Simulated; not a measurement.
Results of a calculation; reference values are marked as such.
Dispersion coefficients C6 (hartree bohr^6) between ground-configuration atoms and ions, from the Casimir-Polder integral (3/pi) of alpha_A(iw) alpha_B(iw). Level of theory: scalar-relativistic Kohn-Sham, LDA (Slater exchange, VWN5 correlation), spin-polarised, spherical densities, finite nucleus; open shells are filled with parallel spins first (spin-orbit coupling, left out, can overturn this in heavy ions); Fermi nuclear charge, rms radius of each element as measured or else 0.836 A^(1/3) + 0.57 fm (a radial shooting solver on a logarithmic mesh with Libxc functionals). Response by self-consistent Sternheimer equations with the Hartree and adiabatic LDA kernel, the relativistic mass of each level held fixed and spin-orbit coupling left out. For heavy and open-shell atoms this level of theory can miss by tens of per cent.

C6,As3+,Sc+,Db+,Ho,Rh2+,Ce3+,Sg2+,V
As3+,20.29,,,,,,,
Sc+,71.37,344.4,,,,,,
Db+,90.29,358.1,420.7,,,,,
Ho,162.0,825.8,830.3,1999,,,,
Rh2+,28.48,92.56,122.7,207.4,41.34,,,
Ce3+,29.99,94.70,127.8,211.2,43.89,46.73,,
Sg2+,60.03,217.7,269.9,497.2,83.99,88.26,178.2,
V,111.8,545.7,564.9,1309,143.7,146.6,341.3,866.2

Static polarisabilities (bohr^3): As3+ ([Ar] 3d10 4s2) 6.521, Sc+ ([Ar] 3d1 4s1) 52.71, Db+ ([Rn] 5f14 6d2 7s2) 39.36, Ho ([Xe] 4f11 6s2) 140.1, Rh2+ ([Kr] 4d7) 7.719, Ce3+ ([Xe] 4f1) 7.599, Sg2+ ([Rn] 5f14 6d3 7s1) 21.16, V ([Ar] 3d3 4s2) 82.80. The combination rule 2 Ca Cb / ((alpha_b/alpha_a) Ca + (alpha_a/alpha_b) Cb) gives 85.80 for Sg2+-Ce3+, against 88.26 from the integral.

Cost: 8 timed runs behind this took 0.55 to 3.1 s of wall time each (median 1.4 s), on one thread (processor not recorded).
